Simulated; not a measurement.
The numbers below are computed, except where a source is named.
Question: Species: Mt LXXI. Configuration: [Kr] 4d1 5s2 (not the ground configuration). Level of theory: scalar-relativistic Kohn-Sham, r2SCAN, spin-polarised, spherical densities, finite nucleus; open shells are filled with parallel spins first (spin-orbit coupling, left out, can overturn this in heavy ions); meta-GGA in the generalised Kohn-Sham scheme; Fermi nuclear charge, rms radius 6.02 fm (estimated from 0.836 A^(1/3) + 0.57 fm) (a radial shooting solver on a logarithmic mesh with Libxc functionals). Some entries of the table are withheld. Estimate them.

| orbital | occ. | eigenvalue (eV) | <r^2> (bohr^2) |
|---|---|---|---|
| 1s up | 1 | -183233.5 | 0.0001548 |
| 1s down | 1 | -183233.5 | 0.0001548 |
| 2s up | 1 | -40495.69 | 0.002254 |
| 2s down | 1 | -40492.87 | 0.002254 |
| 2p up | 3 | -32082.22 | 0.002279 |
| 2p down | 3 | -32079.61 | 0.002279 |
| 3s up | 1 | -13972.57 | 0.01428 |
| 3s down | 1 | -13971.51 | 0.01428 |
| 3p up | 3 | -11681.99 | 0.01657 |
| 3p down | 3 | -11680.78 | 0.01656 |
| 3d up | 5 | -10257.93 | 0.01393 |
| 3d down | 5 | -10255.57 | 0.01393 |
| 4s up | 1 | -6595.374 | 0.05658 |
| 4s down | 1 | -6587.977 | 0.05657 |
| 4p up | 3 | (1) | (2) |
| 4p down | 3 | (3) | (4) |
| 4d up | 1 | -5191.060 | 0.06636 |
| 4d down | 0 | -5184.079 | 0.06640 |
| 5s up | 1 | -3793.636 | (5) |
| 5s down | 1 | -3791.912 | (6) |

Answer: 
(1) 4p up eigenvalue (eV): -5760.621
(2) 4p up <r^2> (bohr^2): 0.06644
(3) 4p down eigenvalue (eV): -5753.438
(4) 4p down <r^2> (bohr^2): 0.06647
(5) 5s up <r^2> (bohr^2): 0.1632
(6) 5s down <r^2> (bohr^2): 0.1634

Run time: the calculation behind this took 0.19 s of wall time on one thread (processor not recorded).
